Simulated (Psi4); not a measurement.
CHF2, charge +1, singlet, at a GFN2-xTB geometry (a state made from the parent by changing its charge).

The Psi4 input:
```
memory 2 GB

molecule mol {
1 1
  F    -1.060880   -0.201912    0.010853
  C     0.008967    0.418304    0.004075
  F     1.051258   -0.246935   -0.015226
  H     0.032794    1.529795    0.014903
}

set basis def2-sv(p)
set reference rks

energy('svwn')
print_variables()
```

Problem. Give the nuclear repulsion energy at the level Psi4 with SVWN/def2-SV(P).

Solution. 74.0088 Eh

Problem. Predict the total energy from SVWN/def2-SV(P).

Solution. -236.6789 Eh

Problem. What number of basis functions does SVWN/def2-SV(P) give?

Solution. 44
